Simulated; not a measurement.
Reactions of ClH$_{5}$N$_{2}$Si (`N[SiH](N)Cl`).

Program: an electronic-structure code. Geometries: PBE0-D4/def2-TZVP. ΔE: electronic, gas phase. CCSD(T)/CBS adds triple-zeta CCSD(T) − MP2 to the extrapolated MP2 energy (def2 sets, frozen cores). This one scheme is used for every species, atoms too. DFT in def2-TZVPP. Open shells (•) are unrestricted, without spin–orbit coupling. Spin–orbit coupling would lower the free atoms: a little for Cl. Each species was taken in one conformer, which may not be the lowest. Close contacts that the SMILES don't draw, and that count in the energies: Cl···B 2.18 Å in `B[SiH](N)Cl`.

| reaction | ωB97M-V (kJ/mol) | HF/CBS(def2) (kJ/mol) | B2PLYP (kJ/mol) | PBE0-D4 (kJ/mol) | CCSD(T)/CBS(def2) (kJ/mol) |
| --- | --- | --- | --- | --- | --- |
| `N[SiH](N)Cl` + H₂O → `N[SiH](O)Cl` + NH₃ | -42 | -48 | -45 | -39 | -40 |
| `N[SiH](N)Cl` + silanol → `N[SiH](N)O[SiH3]` + HCl | -17 | -26 | -18 | -12 | -20 |
| `N[SiH](N)Cl` + silanol → `N[SiH](Cl)O[SiH3]` + NH₃ | -59 | -68 | -59 | -56 | -61 |
| `N[SiH](N)Cl` → Cl• + `N[SiH]N`• | 511 | 389 | 485 | 492 | 506 |
| `N[SiH](N)Cl` + H–F → `N[SiH](N)F` + HCl | -48 | -63 | -53 | -40 | -46 |
| `N[SiH](N)Cl` + `N[SiH3]` → `N[SiH](N)N[SiH3]` + HCl | 38 | 45 | 41 | 40 | 36 |
| `N[SiH](N)Cl` + CH₃OH → `CO[SiH](N)N` + HCl | 1 | -1 | 0 | 7 | 0 |
| `N[SiH](N)Cl` + `N[SiH2]S` → `N[SiH2]S[SiH](N)Cl` + NH₃ | -10 | 20 | -1 | -18 | -10 |
| `N[SiH](N)Cl` + `N[SiH](N)F` → `N[Si@H](F)N[Si@@H](N)Cl` + NH₃ | -5 | 2 | -1 | -6 | -6 |
| `N[SiH](N)Cl` + BH₃ → `B[SiH](N)Cl` + NH₃ | 90 | 149 | 95 | 70 | 93 |

Largest T1 diagnostic: 0.014, for `N[SiH]N`•.

Wall times of runs on species here (2 to 14 atoms): PBE0-D4/def2-TZVPP single point (20 runs), 0.15 to 15 s each on 2 to 4 threads, plus one NVIDIA H100 GPU for 5 of the runs; PBE0-D4/def2-TZVP vibrational analysis (15 runs), 0.8 s to 2.4 min each on 2 to 4 threads, plus one NVIDIA H100 GPU for one of the runs. They ran on various AMD EPYC and Arm Neoverse processors (where recorded). Some hosts and some GPUs were shared, and the program was a development build.
